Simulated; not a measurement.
Relaxation of [iminoborane]+ (intended: bonds B1–N2, B1–H3, N2–H4; every atom displaced at random, sigma 0.20 A). Method: PBE/def2-TZVP, unrestricted as run.

Input:
```yaml
crystal:
  periodic: [false, false, false]
  atoms:
    - { symbol: B, position_ang: [0.7434, 0.0199, 0.0574] }
    - { symbol: N, position_ang: [-0.7474, -0.0455, -0.062] }
    - { symbol: H, position_ang: [1.54, -0.0323, -0.0969] }
    - { symbol: H, position_ang: [-1.536, 0.058, 0.1015] }
basis:
  gaussian: { orbitals: def2-TZVP }
hamiltonian:
  xc: pbe
total_charge: 1
magnetization:
  spin_polarized: true
  initial_magnetization: 1
relax:
  f_tol: 0.004
  max_steps: 150
  escape_saddle: false
```

Output:

```
[...]
integrals: 0.01 GiB planned
412 factors; their error is unknown
mean field: 0.15 GiB planned
mean field evaluation 1: about -2166.8172 eV, gradient 5.6e1 eV
mean field evaluation 2: about -2107.6110 eV, gradient 9.8e1 eV
mean field evaluation 4: about -2179.3969 eV, gradient 4.0e0 eV
mean field evaluation 8: about -2179.4692 eV, gradient 6.7e-2 eV
mean field evaluation 16: about -2179.4578 eV, gradient 5.0e-3 eV
mean field evaluation 32: about -2179.4578 eV, gradient 8.7e-7 eV
mean field -2179.45783230 eV, -80.0935980474 hartree, gradient 8.7e-7 eV, S^2 0.755741; 3 other end points of the search recorded, 0 dependent functions left out
the calculation of the forces begins
reference -2179.45785873 eV, -80.0935990188 hartree; 7, 6 occupied and 67, 68 virtual orbitals, 412 factors
relax step   1: F+E_penalty+E_count = -2179.45783230 eV  Δ(F+E_penalty+E_count) = +0.000e0 eV  max|allowed force component| = 3.322e1 eV/Å  Δτ_max = 0.0000 Å  (111 SCF iters, accepted)
these checks for a lower state are left out or cut short: starts, cluster_reference, orbital_swaps, neighbouring_geometries, increment
integrals: 0.01 GiB planned
412 factors; their error is unknown
mean field: 0.15 GiB planned
mean field evaluation 64: about -2185.0896 eV, gradient 5.2e-6 eV
mean field -2185.08955080 eV, -80.3005598851 hartree, gradient 2.2e-7 eV, S^2 0.753532; 0 other end points of the search recorded, 0 dependent functions left out
the calculation of the forces begins
reference -2185.08957929 eV, -80.3005609321 hartree; 7, 6 occupied and 67, 68 virtual orbitals, 412 factors
relax step   2: F+E_penalty+E_count = -2185.08955080 eV  Δ(F+E_penalty+E_count) = -5.632e0 eV  max|allowed force component| = 4.595e0 eV/Å  Δτ_max = 0.1774 Å  (90 SCF iters, accepted)
these checks for a lower state are left out or cut short: starts, cluster_reference, orbital_swaps, neighbouring_geometries, increment
integrals: 0.01 GiB planned
412 factors; their error is unknown
mean field: 0.15 GiB planned
mean field -2185.25918235 eV, -80.3067937294 hartree, gradient 2.2e-7 eV, S^2 0.753277; 0 other end points of the search recorded, 0 dependent functions left out
the calculation of the forces begins
reference -2185.25921106 eV, -80.3067947845 hartree; 7, 6 occupied and 67, 68 virtual orbitals, 412 factors
relax step   3: F+E_penalty+E_count = -2185.25918235 eV  Δ(F+E_penalty+E_count) = -1.696e-1 eV  max|allowed force component| = 1.007e0 eV/Å  Δτ_max = 0.0412 Å  (93 SCF iters, accepted)
these checks for a lower state are left out or cut short: starts, cluster_reference, orbital_swaps, neighbouring_geometries, increment
integrals: 0.01 GiB planned
412 factors; their error is unknown
mean field: 0.15 GiB planned
mean field evaluation 96: about -2185.2812 eV, gradient 3.2e-3 eV
mean field -2185.28119203 eV, -80.3076025704 hartree, gradient 3.2e-10 eV, S^2 0.753546; 0 other end points of the search recorded, 0 dependent functions left out
the calculation of the forces begins
reference -2185.28122088 eV, -80.3076036305 hartree; 7, 6 occupied and 67, 68 virtual orbitals, 412 factors
relax step   4: F+E_penalty+E_count = -2185.28119203 eV  Δ(F+E_penalty+E_count) = -2.201e-2 eV  max|allowed force component| = 1.136e0 eV/Å  Δτ_max = 0.1318 Å  (157 SCF iters, accepted)
these checks for a lower state are left out or cut short: starts, cluster_reference, orbital_swaps, neighbouring_geometries, increment
integrals: 0.01 GiB planned
412 factors; their error is unknown
mean field: 0.15 GiB planned
mean field evaluation 128: about -2185.3064 eV, gradient 1.1e-2 eV
mean field -2185.30496525 eV, -80.3084762202 hartree, gradient 1.3e-10 eV, S^2 0.753234; 0 other end points of the search recorded, 0 dependent functions left out
the calculation of the forces begins
reference -2185.30499356 eV, -80.3084772602 hartree; 7, 6 occupied and 67, 68 virtual orbitals, 412 factors
relax step   5: F+E_penalty+E_count = -2185.30496525 eV  Δ(F+E_penalty+E_count) = -2.377e-2 eV  max|allowed force component| = 4.273e-1 eV/Å  Δτ_max = 0.0382 Å  (149 SCF iters, accepted)
these checks for a lower state are left out or cut short: starts, cluster_reference, orbital_swaps, neighbouring_geometries, increment
integrals: 0.01 GiB planned
412 factors; their error is unknown
mean field: 0.15 GiB planned
mean field evaluation 160: about -2185.3077 eV, gradient 1.4e-4 eV
mean field -2185.30767405 eV, -80.3085757668 hartree, gradient 5.7e-11 eV, S^2 0.753303; 0 other end points of the search recorded, 0 dependent functions left out
the calculation of the forces begins
reference -2185.30770248 eV, -80.3085768115 hartree; 7, 6 occupied and 67, 68 virtual orbitals, 412 factors
relax step   6: F+E_penalty+E_count = -2185.30767405 eV  Δ(F+E_penalty+E_count) = -2.709e-3 eV  max|allowed force component| = 4.241e-3 eV/Å  Δτ_max = 0.0092 Å  (196 SCF iters, accepted)
these checks for a lower state are left out or cut short: starts, cluster_reference, orbital_swaps, neighbouring_geometries, increment
integrals: 0.01 GiB planned
412 factors; their error is unknown
mean field: 0.15 GiB planned
mean field evaluation 192: about -2185.3077 eV, gradient 5.0e-4 eV
mean field -2185.30769606 eV, -80.3085765753 hartree, gradient 1.2e-9 eV, S^2 0.753303; 0 other end points of the search recorded, 0 dependent functions left out
the calculation of the forces begins
reference -2185.30772449 eV, -80.3085776202 hartree; 7, 6 occupied and 67, 68 virtual orbitals, 412 factors
relax step   7: F+E_penalty+E_count = -2185.30769606 eV  Δ(F+E_penalty+E_count) = -2.200e-5 eV  max|allowed force component| = 7.076e-4 eV/Å  Δτ_max = 0.0060 Å  (229 SCF iters, accepted)
integrals: 0.01 GiB planned
412 factors; their error is unknown
mean field: 0.15 GiB planned
mean field evaluation 224: about -2185.3077 eV, gradient 5.7e-9 eV
mean field evaluation 256: about -2185.3107 eV, gradient 5.9e-2 eV
mean field evaluation 288: about -2185.3091 eV, gradient 1.2e-2 eV
mean field evaluation 320: about -2185.3125 eV, gradient 2.3e-1 eV
mean field evaluation 352: about -2185.3077 eV, gradient 1.2e-4 eV
mean field -2185.30769606 eV, -80.3085765753 hartree, gradient 1.7e-10 eV, S^2 0.753303; 4 other end points of the search recorded, 0 dependent functions left out
the calculation of the forces begins
reference -2185.30772449 eV, -80.3085776202 hartree; 7, 6 occupied and 67, 68 virtual orbitals, 412 factors
Total energy: -2185.30772449 eV, -80.3085776202 hartree
Atom 0 at     0.617647    -0.012300    -0.028897 Å, force     0.000383    -0.000318     0.000187 eV/Å
Atom 1 at    -0.694808     0.014666     0.033472 Å, force    -0.000708    -0.000251    -0.000531 eV/Å
Atom 2 at     1.795215    -0.036304    -0.084180 Å, force     0.000076     0.000282     0.000024 eV/Å
Atom 3 at    -1.718054     0.034038     0.079605 Å, force     0.000248     0.000287     0.000320 eV/Å
Dipole moment:     0.031119    -0.001162    -0.002334 e Å
```

Vibrations at the relaxed geometry, end of the output:

```
these checks for a lower state are left out or cut short: stability, starts, cluster_reference, orbital_swaps, neighbouring_geometries, increment
integrals: 0.01 GiB planned
412 factors; their error is unknown
mean field: 0.15 GiB planned
mean field -2185.30769394 eV, -80.3085764974 hartree, gradient 8.0e-6 eV, S^2 0.753303; 0 other end points of the search recorded, 0 dependent functions left out
the calculation of the forces begins
reference -2185.30772237 eV, -80.3085775424 hartree; 7, 6 occupied and 67, 68 virtual orbitals, 412 factors
Total energy: -2185.30772435 eV, -80.3085776152 hartree
Atom 0 at     0.617647    -0.012300    -0.028897 Å, force     0.000380    -0.000203     0.000111 eV/Å
Atom 1 at    -0.694808     0.014666     0.033472 Å, force    -0.000704    -0.000419    -0.000424 eV/Å
Atom 2 at     1.795215    -0.036304    -0.084180 Å, force     0.000076     0.000254     0.000044 eV/Å
Atom 3 at    -1.718054     0.034038     0.079605 Å, force     0.000249     0.000368     0.000270 eV/Å
Dipole moment:     0.031119    -0.001155    -0.002337 e Å
Vibrations: 249.18 433.19 630.78 694.05 1558.28 2820.40 3490.18 cm⁻¹, zero-point energy 0.612238 eV
```

Outcome: the intended bonds are there; minimum. This linear structure has bending modes that are not degenerate, as happens for one component of a Π or Δ state; one real determinant describes such a state only in part. The multiplicity was held at 2; other spin states were not compared, and one may lie lower. <S²> = 0.75. Bonds are judged by distance (1.2 times the sum of covalent radii, 1.32 for bridging hydrogen, 1.5 where pieces are held stiffly; atoms across a flat four-ring of two O, N, S or halogen bridges, and doubly bridged s-block atoms, are not joined).
